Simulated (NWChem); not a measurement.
System: GaNH5Cl; SMILES of its parts N.[GaH2][Cl]

The following NWChem deck was run.

```
start job
memory heap 200 mb stack 900 mb global 1100 mb
geometry units angstroms noautoz
  Ga    -0.608921    -0.392000     0.000000
  H     -1.225699    -0.737514     1.406181
  H     -1.225699    -0.737514    -1.406181
  Cl     0.534424     1.531349     0.000000
  N      1.173069    -1.600713     0.000000
  H      1.726114    -1.361341    -0.822813
  H      1.008022    -2.607140     0.000000
  H      1.726114    -1.361341     0.822813
end
basis spherical
  * library 6-31g*
end
dft
  xc pw6b95
  iterations 150
  mulliken
end
task dft energy
```

Excerpt of the output:

```
             Northwest Computational Chemistry Package (NWChem) 7.3.0
             --------------------------------------------------------

 CS  symmetry detected

                             Geometry "geometry" -> ""
                             -------------------------

 Output coordinates in angstroms (scale by  1.889725989 to convert to a.u.)

  No.       Tag          Charge          X              Y              Z
 ---- ---------------- ---------- -------------- -------------- --------------
    1 Ga                  31.0000    -0.55367275    -0.42123421     0.00000000
    2 H                    1.0000    -1.10432557    -0.86460369     1.40618100
    3 H                    1.0000    -1.10432557    -0.86460369    -1.40618100
    4 Cl                  17.0000     0.25353275     1.66561232     0.00000000
    5 N                    7.0000     1.40466930    -1.31642800     0.00000000
    6 H                    1.0000     1.91014820    -0.98832922    -0.82281300
    7 H                    1.0000     1.40946809    -2.33628720     0.00000000
    8 H                    1.0000     1.91014820    -0.98832922     0.82281300

 Effective nuclear repulsion energy (a.u.)     265.7247291092

      Symmetry information
      --------------------

 Group name             Cs
 Group number              2
 Group order               2
 No. of unique centers     6

                                 NWChem DFT Module
                                 -----------------

 Summary of "ao basis" -> "ao basis" (spherical)
 ------------------------------------------------------------------------------
       Tag                 Description            Shells   Functions and Types
 ---------------- ------------------------------  ------  ---------------------
 Ga                          6-31g*                 12       32   5s4p3d
 H                           6-31g*                  2        2   2s
 Cl                          6-31g*                  8       18   4s3p1d
 N                           6-31g*                  6       14   3s2p1d

      Symmetry analysis of basis
      --------------------------

        a'         51
        a"         23

            General Information
            -------------------
          SCF calculation type: DFT
          Wavefunction type:  closed shell.
          No. of atoms     :     8
          No. of electrons :    60
           Alpha electrons :    30
            Beta electrons :    30
          Charge           :     0
          Spin multiplicity:     1
          Use of symmetry is: on ; symmetry adaption is: on
          Maximum number of iterations: 150
          AO basis - number of functions:    74
                     number of shells:    36
          Convergence on energy requested:  1.00D-06
          Convergence on density requested:  1.00D-05
          Convergence on gradient requested:  5.00D-04

              XC Information
              --------------
                       PW6B95 Method XC Functional
                     Hartree-Fock (Exact) Exchange  0.280
                    PW6B95 GGA Exchange Functional  0.720
                      PW6B95 Correlation Potential  1.000

             Grid Information
             ----------------
          Grid used for XC integration:  medium
          Radial quadrature: Mura-Knowles
          Angular quadrature: Lebedev.
          Tag              B.-S. Rad. Rad. Pts. Rad. Cut. Ang. Pts.
          ---              ---------- --------- --------- ---------
          Ga                  1.30      112           8.0       590
          H                   0.35       45          11.0       434
          Cl                  1.00       88          10.0       590
          N                   0.65       49           9.0       434
          Grid pruning is: on
          Number of quadrature shells:   384
          Spatial weights used:  Erf1

      Superposition of Atomic Density Guess
      -------------------------------------

 Sum of atomic energies:       -2439.18088197

      Non-variational initial energy
      ------------------------------

 Total energy =   -2440.032965
 1-e energy   =   -3924.588510
 2-e energy   =    1218.830815
 HOMO         =      -0.344319
 LUMO         =       0.041126

      Symmetry analysis of molecular orbitals - initial
      -------------------------------------------------

  Numbering of irreducible representations:

     1 a'          2 a"

  Orbital symmetries:

     1 a'          2 a'          3 a'          4 a"          5 a'
     6 a'          7 a'          8 a'          9 a'         10 a'
    11 a"         12 a'         13 a"         14 a'         15 a'
    16 a'         17 a'         18 a"         19 a'         20 a"
    21 a'         22 a'         23 a'         24 a'         25 a"
    26 a'         27 a"         28 a'         29 a'         30 a"
    31 a'         32 a'         33 a'         34 a'         35 a"
    36 a'         37 a"         38 a'         39 a'         40 a'

     ---------------------------------------------
      Total Density - Mulliken Population Analysis
     ---------------------------------------------

    Atom       Charge   Shell Charges
 -----------   ------   -------------------------------------------------------
    1 Ga  31    30.58   2.00  2.00  6.00  2.00  5.99  1.09  1.13  0.10  0.14  6.85  2.97  0.31
    2 H    1     1.07   0.47  0.60
    3 H    1     1.07   0.47  0.60
    4 Cl  17    17.56   2.00  2.00  5.98  1.39  3.80  0.56  1.83  0.00
    5 N    7     8.08   2.00  0.80  2.55  0.86  1.86  0.02
    6 H    1     0.55   0.41  0.14
    7 H    1     0.55   0.40  0.14
    8 H    1     0.55   0.41  0.14

   convergence    iter        energy       DeltaE   RMS-Dens  Diis-err
 ---------------- ----- ----------------- --------- --------- ---------
 d= 0,ls=0.0,diis     1  -2443.9147438789 -2.71D+03  1.17D-02  2.54D-01
 d= 0,ls=0.0,diis     2  -2443.9411300918 -2.64D-02  5.90D-03  8.64D-02
 d= 0,ls=0.0,diis     3  -2443.9536382688 -1.25D-02  1.67D-03  1.43D-02
 d= 0,ls=0.0,diis     4  -2443.9557789903 -2.14D-03  1.42D-04  1.13D-03
 d= 0,ls=0.0,diis     5  -2443.9558298789 -5.09D-05  4.95D-05  5.58D-05
  Resetting Diis
 d= 0,ls=0.0,diis     6  -2443.9558328606 -2.98D-06  1.07D-05  5.43D-07
 d= 0,ls=0.0,diis     7  -2443.9558329360 -7.54D-08  4.77D-06  6.15D-08

         Total DFT energy =    -2443.955832935989
      One electron energy =    -3927.583553575936
           Coulomb energy =     1331.408234144044
    Exchange-Corr. energy =     -113.505242613310
 Nuclear repulsion energy =      265.724729109213

 Numeric. integr. density =       60.000018842172

                  Occupations of the irreducible representations
                  ----------------------------------------------

                     irrep           alpha         beta
                     --------     --------     --------
                     a'               22.0         22.0
                     a"                8.0          8.0

                       DFT Final Molecular Orbital Analysis
                       ------------------------------------

 Vector   28  Occ=2.000000D+00  E=-3.215030D-01  Symmetry=a'
              MO Center= -1.7D-01,  7.9D-01, -3.7D-13, r^2= 3.4D+00
   Bfn.  Coefficient  Atom+Function         Bfn.  Coefficient  Atom+Function
  ----- ------------  ---------------      ----- ------------  ---------------
    44      0.564671  4 Cl py                12     -0.294335  1 Ga py
    48      0.245813  4 Cl py                40     -0.222450  4 Cl py
    11     -0.199553  1 Ga px                33      0.120978  2 H  s
    35      0.120978  3 H  s                 43      0.119261  4 Cl px
    34      0.109688  2 H  s                 36      0.109688  3 H  s

 Vector   29  Occ=2.000000D+00  E=-2.908223D-01  Symmetry=a'
              MO Center=  2.5D-01,  1.5D+00,  2.8D-15, r^2= 1.8D+00
   Bfn.  Coefficient  Atom+Function         Bfn.  Coefficient  Atom+Function
  ----- ------------  ---------------      ----- ------------  ---------------
    43      0.655619  4 Cl px                47      0.371512  4 Cl px
    39     -0.256921  4 Cl px                44     -0.210900  4 Cl py
    48     -0.130959  4 Cl py                60     -0.131175  5 N  s
    57      0.093159  5 N  px                61      0.090184  5 N  px
    40      0.082826  4 Cl py                12     -0.063389  1 Ga py

 Vector   30  Occ=2.000000D+00  E=-2.750061D-01  Symmetry=a"
              MO Center= -1.5D-01,  8.5D-01,  8.1D-15, r^2= 3.4D+00
   Bfn.  Coefficient  Atom+Function         Bfn.  Coefficient  Atom+Function
  ----- ------------  ---------------      ----- ------------  ---------------
    45      0.599046  4 Cl pz                49      0.359901  4 Cl pz
    41     -0.234393  4 Cl pz                13     -0.210581  1 Ga pz
    34     -0.174246  2 H  s                 36      0.174246  3 H  s
    33     -0.148303  2 H  s                 35      0.148303  3 H  s
     9      0.083360  1 Ga pz                19     -0.062174  1 Ga d -1

 Vector   31  Occ=0.000000D+00  E=-2.262624D-03  Symmetry=a'
              MO Center=  4.0D-01, -1.1D+00,  8.4D-16, r^2= 6.4D+00
   Bfn.  Coefficient  Atom+Function         Bfn.  Coefficient  Atom+Function
  ----- ------------  ---------------      ----- ------------  ---------------
    60      1.006329  5 N  s                 15     -0.613433  1 Ga px
    14     -0.562354  1 Ga s                 16      0.444059  1 Ga py
    72     -0.322455  7 H  s                 10     -0.264064  1 Ga s
    70     -0.254942  6 H  s                 74     -0.254942  8 H  s
    11     -0.221789  1 Ga px                47      0.183547  4 Cl px

 Vector   32  Occ=0.000000D+00  E= 3.074682D-02  Symmetry=a'
              MO Center= -3.2D-01, -2.7D-01,  5.6D-14, r^2= 7.1D+00
   Bfn.  Coefficient  Atom+Function         Bfn.  Coefficient  Atom+Function
  ----- ------------  ---------------      ----- ------------  ---------------
    16      0.873106  1 Ga py                46     -0.666322  4 Cl s
    15      0.464623  1 Ga px                60     -0.466296  5 N  s
    10     -0.428009  1 Ga s                 14      0.346722  1 Ga s
    48      0.346441  4 Cl py                12      0.332183  1 Ga py
    44      0.219507  4 Cl py                70      0.198047  6 H  s

 Vector   33  Occ=0.000000D+00  E= 6.517670D-02  Symmetry=a'
              MO Center= -1.2D+00, -7.3D-01,  3.1D-14, r^2= 6.7D+00
   Bfn.  Coefficient  Atom+Function         Bfn.  Coefficient  Atom+Function
  ----- ------------  ---------------      ----- ------------  ---------------
    14      1.215200  1 Ga s                 10      0.745543  1 Ga s
    60     -0.611196  5 N  s                 15     -0.600330  1 Ga px
    72      0.556561  7 H  s                 34     -0.357362  2 H  s
    36     -0.357362  3 H  s                 11     -0.311103  1 Ga px
    70      0.305009  6 H  s                 74      0.305009  8 H  s

     ---------------------------------------------
      Total Density - Mulliken Population Analysis
     ---------------------------------------------

    Atom       Charge   Shell Charges
 -----------   ------   -------------------------------------------------------
    1 Ga  31    31.01   2.00  2.00  6.00  2.00  5.99  1.15  1.52  0.05  0.13  6.83  2.92  0.42
    2 H    1     0.97   0.48  0.49
    3 H    1     0.97   0.48  0.49
    4 Cl  17    17.32   2.00  2.00  5.98  1.39  3.63  0.55  1.77  0.01
    5 N    7     7.90   2.00  0.78  2.54  0.91  1.66  0.03
    6 H    1     0.60   0.49  0.11
    7 H    1     0.62   0.50  0.12
    8 H    1     0.60   0.49  0.11

     -------------------------------------------
      Total Density - Lowdin Population Analysis
     -------------------------------------------

    Atom       Charge   Shell Charges
 -----------   ------   -------------------------------------------------------
    1 Ga  31    31.16   2.00  2.00  6.00  1.98  5.91  0.77  1.43  0.29  0.44  6.64  3.06  0.66
    2 H    1     1.01   0.46  0.55
    3 H    1     1.01   0.46  0.55
    4 Cl  17    17.21   2.00  2.00  5.91  1.16  3.37  0.65  2.13  0.01
    5 N    7     7.45   1.99  0.72  2.36  0.56  1.78  0.04
    6 H    1     0.72   0.46  0.25
    7 H    1     0.72   0.47  0.26
    8 H    1     0.72   0.46  0.25

     Multipole analysis of the density
     ---------------------------------

     L   x y z        total         alpha         beta         nuclear
     -   - - -        -----         -----         ----         -------
     0   0 0 0     -0.000000    -30.000000    -30.000000     60.000000

     1   1 0 0      1.454631      0.727316      0.727316     -0.000000
     1   0 1 0     -1.965404     -0.982702     -0.982702      0.000000
     1   0 0 1     -0.000000     -0.000000     -0.000000      0.000000

     2   2 0 0    -23.123592    -76.074096    -76.074096    129.024599
     2   1 1 0     -4.975073      4.108505      4.108505    -13.192084
     2   1 0 1      0.000000      0.000000      0.000000      0.000000
     2   0 2 0    -27.640765   -145.415648   -145.415648    263.190532
     2   0 1 1      0.000000      0.000000      0.000000      0.000000
     2   0 0 2    -28.749479    -23.853652    -23.853652     18.957825
```

Level: PW6B95/6-31G* (spherical d). Structure relaxed at the B3LYP/6-31G* (spherical d) level.
